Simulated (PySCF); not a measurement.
CH5Ge2N, SMILES [CH]1=[N][GeH2][GeH2]1.

Geometry optimised at B3LYP-D3(BJ)/def2-SVP. The structure was generated by enumeration, and PubChem lists no compound with its InChIKey, so it may never have been made.

Two levels are set side by side: TDA-PBE/def2-SVPD (PySCF) and TDA-B3LYP/def2-SVPD (PySCF). Vertical, same geometry. The lowest singlet is HOMO→LUMO 99 % with PBE and HOMO→LUMO 99 % with the other functional; states are paired by order. Differences are taken from unrounded values.

```json
[
 {"quantity": "lowest singlet excitation (eV)", "TDA-B3LYP": "3.80", "TDA-PBE": "3.70", "TDA-PBE minus TDA-B3LYP": "-0.10"},
 {"quantity": "lowest triplet excitation (TDA) (eV)", "TDA-B3LYP": "3.10", "TDA-PBE": "2.99", "TDA-PBE minus TDA-B3LYP": "-0.11"},
 {"quantity": "first bright state (f over 0.05) (eV)", "TDA-B3LYP": "6.34", "TDA-PBE": "5.96", "TDA-PBE minus TDA-B3LYP": "-0.38"},
 {"quantity": "its oscillator strength", "TDA-B3LYP": "0.28", "TDA-PBE": "0.14", "TDA-PBE minus TDA-B3LYP": "-0.14"}
]
```

Rough cost on one machine, each run with all the roots and properties that it gave: TDA-B3LYP against TDA-PBE within a factor of 2.
